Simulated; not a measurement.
Basis sets compared for HfCp(SMe)3 (C8H14HfS3). Total charge 0; singlet. Geometry r2SCAN-D4/def2-SVP. The program on 2 threads of AMD EPYC 7R13 on a shared host and a share (18 GiB) of an NVIDIA H100 80GB HBM3; times are rough, and most runs start from earlier orbitals.

Cartesian coordinates in Å:
```
Hf -0.0481 -0.0042 0.6616
C 0.0872 0.9778 -1.6712
C -0.9514 0.0092 -1.6890
C -0.3604 -1.2718 -1.4940
C 1.0397 -1.0930 -1.3489
C 1.3161 0.2986 -1.4521
H -0.0409 2.0550 -1.7873
H -2.0125 0.2077 -1.8410
H -0.8992 -2.2202 -1.4552
H 1.7769 -1.8790 -1.1853
H 2.3023 0.7587 -1.3761
S -2.2991 -0.2803 1.5740
C -3.4494 0.7795 0.6167
H -4.2621 1.0798 1.2930
H -3.8826 0.2149 -0.2220
H -2.9562 1.6875 0.2413
S 0.5442 2.1910 1.5593
C 2.0034 2.8984 0.7088
H 2.8716 2.2297 0.7895
H 2.2459 3.8493 1.2032
H 1.7862 3.0993 -0.3506
S 1.2123 -1.5543 2.0702
C 1.0186 -3.2419 1.3801
H 0.9765 -3.9434 2.2258
H 1.8870 -3.4969 0.7542
H 0.0939 -3.3515 0.7951
```

In the def2 sets Hf takes a core potential; there is no spin–orbit coupling. Single mean-field runs in def2-TZVP are fitted with def2-universal-jkfit.

Binding counts from free atoms (Hf triplet, C triplet, H doublet, S triplet) in the same basis, without a counterpoise term.

```csv
level,functions,energy (Eh),HOMO (eV),LUMO (eV),binding per atom (eV),wall time
PBE-D4/def2-SVP,268,-1554.5428,-5.50,-2.17,4.48,4.8 s
PBE0-D4/def2-SVP,268,-1554.6555,-6.63,-1.46,4.41,8 s
```

Problem. Estimate the rows for PBE-D4/def2-TZVP, PBE0-D4/def2-TZVP (with forces).

Solution. 
| level | functions | energy (Eh) | HOMO (eV) | LUMO (eV) | binding per atom (eV) | wall time |
| --- | --- | --- | --- | --- | --- | --- |
| PBE-D4/def2-TZVP | 483 | -1555.3056 | -5.53 | -2.21 | 4.45 | 3.6 s |
| PBE0-D4/def2-TZVP (with forces) | 483 | -1555.4108 | -6.61 | -1.45 | 4.38 | 5.5 s |
